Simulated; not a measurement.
Task: Coulomb parameter of the 3d shell of the vanadium ion V+ in the model configuration [Ar] 3d3 4p1, as a second difference U = [E(n + 1) + E(n - 1) - 2 E(n)] / (1)^2 with all orbitals relaxed. "Bare": the charge of the atom changes with n. "Screened": the 4p shell takes up the change at fixed total charge, which measures U(3d,3d) + U(4p,4p) - 2 U(3d,4p). All-electron calculation, scalar-relativistic Kohn-Sham, r2SCAN, spin-unpolarised, spherical densities, finite nucleus; meta-GGA in the generalised Kohn-Sham scheme; Fermi nuclear charge, rms radius 3.6002 fm. Program: a radial shooting solver on a logarithmic mesh with Libxc functionals. Estimate both.

Result: U(bare) = 12.121 eV, U(screened by 4p) = 3.696 eV, against the Slater integral F0(3d,3d) = 18.660 eV with frozen orbitals.

Cost: 5 timed runs behind this took 0.07 to 0.08 s of wall time each (median 0.07 s), on one thread (processor not recorded).
